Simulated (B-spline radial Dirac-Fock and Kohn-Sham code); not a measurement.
These are calculated numbers from a radial atomic solver; the model is independent-particle photoionisation in a Dirac-Hartree-Slater potential with a Latter tail, all multipoles, thresholds from Dirac-Fock ΔSCF. Kinetic energies are from the vacuum level. Open shells are spread statistically over j, without multiplet splitting. Without correlation, outer binding energies are uncertain by a few eV, most for open f shells.

Question: A free atom or ion in its tabulated ground configuration is ionised with 6000 eV photons and gives these photoelectron lines. Identify it and assign the lines.

```
kinetic energy (eV)  relative cross section
             1192.4                   100.0
             4991.4                     8.1
             5025.0                    0.26
             5029.8                    0.49
```

Answer: Ca¹⁵⁺, [He] 2s2 2p1. Binding energies are hν less the kinetic energy: 1s 4807.6 eV, 2s 1008.6 eV, 2p1/2 975.0 eV, 2p3/2 970.2 eV.

Question: A free atom or ion in its tabulated ground configuration is ionised with 1400 eV photons and gives these photoelectron lines. Identify it and assign the lines.

```
kinetic energy (eV)  relative cross section
              495.1                    40.8
              622.6                    51.6
              634.8                   100.0
             1250.1                     6.7
             1289.7                     5.3
             1291.3                    10.3
             1348.9                    0.63
             1349.0                    0.93
```

Answer: Fe³⁺, [Ar] 3d5. Binding energies are hν less the kinetic energy: 2s 904.9 eV, 2p1/2 777.4 eV, 2p3/2 765.2 eV, 3s 149.9 eV, 3p1/2 110.3 eV, 3p3/2 108.7 eV, 3d3/2 51.15 eV, 3d5/2 50.97 eV.

Question: A free atom or ion in its tabulated ground configuration is ionised with 4000 eV photons and gives these photoelectron lines. Identify it and assign the lines.

```csv
kinetic energy (eV),relative cross section
2456.7,98.7
2595.4,53.1
2612.9,100.0
3467.9,21.2
3502.7,1.7
3506.3,3.3
```

Answer: Ni¹⁵⁺, [Ne] 3s2 3p1. Binding energies are hν less the kinetic energy: 2s 1543.3 eV, 2p1/2 1404.6 eV, 2p3/2 1387.1 eV, 3s 532.1 eV, 3p1/2 497.3 eV, 3p3/2 493.7 eV.

Question: A free atom or ion in its tabulated ground configuration is ionised with 5090 eV photons and gives these photoelectron lines. Identify it and assign the lines.

| kinetic energy (eV) | relative cross section |
| --- | --- |
| 3901.5 | 100.0 |
| 4049.1 | 46.5 |
| 4069.2 | 86.6 |
| 4882.9 | 15.1 |
| 4930.9 | 6.0 |
| 4933.6 | 11.1 |
| 5009.1 | 0.38 |
| 5009.4 | 0.55 |

Answer: Cu⁴⁺, [Ar] 3d7. Binding energies are hν less the kinetic energy: 2s 1188.5 eV, 2p1/2 1040.9 eV, 2p3/2 1020.8 eV, 3s 207.1 eV, 3p1/2 159.1 eV, 3p3/2 156.4 eV, 3d3/2 80.95 eV, 3d5/2 80.58 eV.

Question: A free atom or ion in its tabulated ground configuration is ionised with 3310 eV photons and gives these photoelectron lines. Identify it and assign the lines.

```
kinetic energy (eV)  relative cross section
             1203.0                    13.2
             1411.1                    13.7
             1832.6                    53.5
             2157.4                    70.8
             2231.4                   100.0
             2660.5                    66.2
             2680.8                    82.1
             2812.2                     4.5
             2900.4                     4.7
             3009.1                    14.6
             3139.0                    15.2
             3155.2                    20.9
             3237.7                    0.96
             3266.2                    0.84
             3283.5                     2.1
             3299.8                     7.6
             3302.1                     9.1
             3304.5                   0.069
```

Answer: No, [Rn] 5f14 7s2. Binding energies are hν less the kinetic energy: 4s 2107.0 eV, 4p1/2 1898.9 eV, 4p3/2 1477.4 eV, 4d3/2 1152.6 eV, 4d5/2 1078.6 eV, 4f5/2 649.5 eV, 4f7/2 629.2 eV, 5s 497.8 eV, 5p1/2 409.6 eV, 5p3/2 300.9 eV, 5d3/2 171.0 eV, 5d5/2 154.8 eV, 6s 72.35 eV, 6p1/2 43.76 eV, 6p3/2 26.48 eV, 5f5/2 10.21 eV, 5f7/2 7.95 eV, 7s 5.47 eV.

Cost: 3 of the runs behind this took 2.3 to 5.9 s of wall time each, on one thread of various Intel Xeon processors. The hosts were shared, so the times are rough.
